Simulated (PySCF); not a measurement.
Hf(OMe)(H)3 (CH6HfO), SMILES [HfH3][O]C, multiplicity 1. Coordinates come from a B3LYP-D3(BJ)/def2-SVP optimisation. The multiplicity is an assumed one; no other spin state was optimised. The structure was generated by enumeration; whether it is a known compound was not checked. The def2 effective core potentials stand for the cores of Hf; spin–orbit coupling is left out.

Give the equilibrium geometry at B3LYP-D3(BJ)/def2-SVP (PySCF confirms it by a frequency run) as a Z-matrix, and its point group. (Estimate from the structure and the level; the computed values follow.)

point group C3 for the coordinates as optimised; they are C3v but for a slight twist about the Hf–O–C axis, a very soft torsion that the optimisation leaves just off the staggered form.
```
O
C 1 1.4000
H 2 1.1028 1 110.37
H 2 1.1028 3 108.56 1 121.09
H 2 1.1028 3 108.56 4 117.82
Hf 1 1.8973 3 149.91 2 180.00
H 6 1.8643 1 108.04 3 60.72
H 6 1.8643 7 110.86 1 -118.21
H 6 1.8643 7 110.86 1 118.21
```
Charge 0, spin multiplicity 1.
